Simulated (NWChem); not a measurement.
Isomers of C2H6OSe, each optimised at B3LYP/6-31G* with NWChem, gas phase unless a solvent is named. Flexible species stand in one conformer each, which need not be the lowest. Pople sets run with spherical d functions. This build's default masses of Se (78.918 u) and Br (79.917 u) are each other's, which moves their modes by up to 0.6 %. Relative energies count from the lowest isomer at each level and are electronic, without zero-point energy, on those geometries. Shieldings are non-relativistic GIAO values without spin-orbit effects.

A: COC[SeH]
B: OCC[SeH]
C: CO[Se]C
D: CC[Se]O

| quantity | A | B | C | D |
|---|---|---|---|---|
| relative energy, PBE/def2-TZVP (kcal/mol) | 7.2 | 0.0 | 11.8 | 1.2 |
| relative energy, CAM-B3LYP/def2-TZVP (kcal/mol) | 7.6 | 0.0 | 13.0 | 3.2 |
| orbital gap (eV), B3LYP/6-31G* | 6.38 | 6.30 | 5.07 | 5.04 |
| highest harmonic frequency (cm⁻¹), B3LYP/6-31G* | 3166 | 3729 | 3181 | 3729 |
| Se absolute shielding, PBE0/pcSseg-1 (ppm) | 1758.0 | 1848.9 | 315.3 | 338.7 |
